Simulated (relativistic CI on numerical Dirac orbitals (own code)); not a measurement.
## Lv66+: computed level list

These numbers are calculated, not measured: Dirac-Coulomb-Breit CI, separate exchange-only KLI orbitals for each configuration, a model potential for QED, unscaled Slater integrals (own radial code, finite nucleus).

Configuration list (outside the closed core [Ar] 3d10): 4s²4p⁶4d¹⁰4f⁴, 4s²4p⁶4d⁹4f⁵, 4s²4p⁶4d¹⁰4f³5s, 4s²4p⁵4d¹⁰4f⁵, 4s²4p⁶4d¹⁰4f²5s², 4s²4p⁶4d¹⁰4f³5p, 4s²4p⁶4d⁹4f⁴5s, 4s4p⁶4d¹⁰4f⁵, 4s²4p⁶4d¹⁰4f²5s5p, 4s²4p⁶4d⁹4f³5s², 4s²4p⁶4d¹⁰4f³5d, 4s²4p⁶4d¹⁰4f²5s5d, 4s²4p⁶4d¹⁰4f²5p², 4s²4p⁶4d¹⁰4f³5f, 4s²4p⁶4d¹⁰4f³5g, 4s²4p⁶4d¹⁰4f²5p5d, 4p⁶4d¹⁰4f⁶, 4s²4p⁶4d¹⁰4f³6s, 4s²4p⁵4d¹⁰4f³5s², 4s²4p⁶4d¹⁰4f³6d. Levels of other configurations are missing.

The lowest level is 4s²4p⁶4d¹⁰4f⁴ ³H4, with 41 % of that term; Hund's rules for 4s²4p⁶4d¹⁰4f⁴ give ⁵I with J = 4, of which the calculation keeps J, while another term leads.

| No. | Configuration | Term | J | E (cm⁻¹) | % | Landé g | Lifetime (s) |
| --- | --- | --- | --- | --- | --- | --- | --- |
| 1 | 4s²4p⁶4d¹⁰4f⁴ | ³H | 4 | 0 | 41 | 0.801 |  |
| 2 | 4s²4p⁶4d¹⁰4f⁴ | ³F | 2 | 65554 | 40 | 0.846 | 1.48e+01 |
| 3 | 4s²4p⁶4d¹⁰4f⁴ | ³P | 0 | 214514 | 61 |  | 5.68e-02 |
| 4 | 4s²4p⁶4d¹⁰4f⁴ | ⁵I | 5 | 384122 | 62 | 0.949 | 5.49e-07 |
| 5 | 4s²4p⁶4d¹⁰4f⁴ | ⁵I | 4 | 419327 | 38 | 0.936 | 7.26e-07 |
| 6 | 4s²4p⁶4d¹⁰4f⁴ | ⁵F | 1 | 438325 | 55 | 0.288 | 1.10e-06 |
| 7 | 4s²4p⁶4d¹⁰4f⁴ | ³K | 6 | 443909 | 44 | 0.956 | 3.09e-04 |
| 8 | 4s²4p⁶4d¹⁰4f⁴ | ³L | 7 | 449103 | 39 | 0.969 | 6.38e-01 |
| 9 | 4s²4p⁶4d¹⁰4f⁴ | ³M | 8 | 452683 | 36 | 0.980 | 3.41e+00 |
| 10 | 4s²4p⁶4d¹⁰4f⁴ | ³G | 3 | 455133 | 48 | 0.926 | 1.78e-06 |
| 11 | 4s²4p⁶4d¹⁰4f⁴ | ⁵G | 2 | 460525 | 37 | 0.786 | 1.27e-06 |
| 12 | 4s²4p⁶4d¹⁰4f⁴ | ³F | 3 | 470590 | 35 | 1.073 | 5.49e-07 |
| 13 | 4s²4p⁶4d¹⁰4f⁴ | ³P | 2 | 487629 | 30 | 1.253 | 3.56e-06 |
| 14 | 4s²4p⁶4d¹⁰4f⁴ | ³I | 5 | 510601 | 25 | 1.029 | 9.22e-06 |
| 15 | 4s²4p⁶4d¹⁰4f⁴ | ³F | 4 | 551097 | 30 | 1.088 | 1.36e-05 |
| 16 | 4s²4p⁶4d¹⁰4f⁴ | ⁵D | 1 | 586041 | 54 | 1.489 | 7.81e-07 |
| 17 | 4s²4p⁶4d¹⁰4f⁴ | ³H | 6 | 616712 | 28 | 1.024 | 1.65e-04 |
| 18 | 4s²4p⁶4d¹⁰4f⁴ | ³G | 4 | 620850 | 25 | 1.046 | 1.44e-05 |
| 19 | 4s²4p⁶4d¹⁰4f⁴ | ³F | 3 | 659649 | 29 | 1.104 | 3.74e-05 |
| 20 | 4s²4p⁶4d¹⁰4f⁴ | ³H | 5 | 660210 | 28 | 1.058 | 1.34e-05 |
| 21 | 4s²4p⁶4d¹⁰4f⁴ | ⁵D | 2 | 662932 | 26 | 1.202 | 8.67e-06 |
| 22 | 4s²4p⁶4d¹⁰4f⁴ | ⁵I | 6 | 801084 | 65 | 1.024 | 3.12e-07 |
| 23 | 4s²4p⁶4d¹⁰4f⁴ | ⁵I | 7 | 836157 | 43 | 1.039 | 5.87e-07 |
| 24 | 4s²4p⁶4d¹⁰4f⁴ | ³M | 8 | 848426 | 39 | 1.046 | 6.41e-07 |
| 25 | 4s²4p⁶4d¹⁰4f⁴ | ⁵I | 5 | 859493 | 23 | 1.079 | 4.14e-07 |
| 26 | 4s²4p⁶4d¹⁰4f⁴ | ³H | 4 | 859807 | 24 | 0.990 | 3.23e-07 |
| 27 | 4s²4p⁶4d¹⁰4f⁴ | ⁵F | 2 | 871086 | 61 | 0.980 | 3.93e-07 |
| 28 | 4s²4p⁶4d¹⁰4f⁴ | ³G | 3 | 876116 | 42 | 0.962 | 4.18e-07 |
| 29 | 4s²4p⁶4d¹⁰4f⁴ | ³M | 9 | 887413 | 74 | 1.025 | 9.31e-07 |
| 30 | 4s²4p⁶4d¹⁰4f⁴ | ³P | 1 | 889054 | 62 | 0.997 | 5.89e-07 |

Energies count from the lowest computed level; lifetimes are radiative, by E1, M1, E2, M2 decay to levels of this space only.

The mean weight of the leading LS term, summed over parents, in these 30 levels is 41 %, and that of the leading jj configuration (from the same eigenvectors) 98 %, so jj coupling describes them better and the LS labels are nominal.

At this charge energies of transitions that change n are usually good to better than 1 %, and those within a shell (Δn = 0) to a few per cent.

LS names give the leading component of a level, which can be under half, so a name can repeat, a term be missing and a line seem to break the LS rules.

Timing: the calculation behind this took 23 s (wall time) on one thread (processor not recorded).
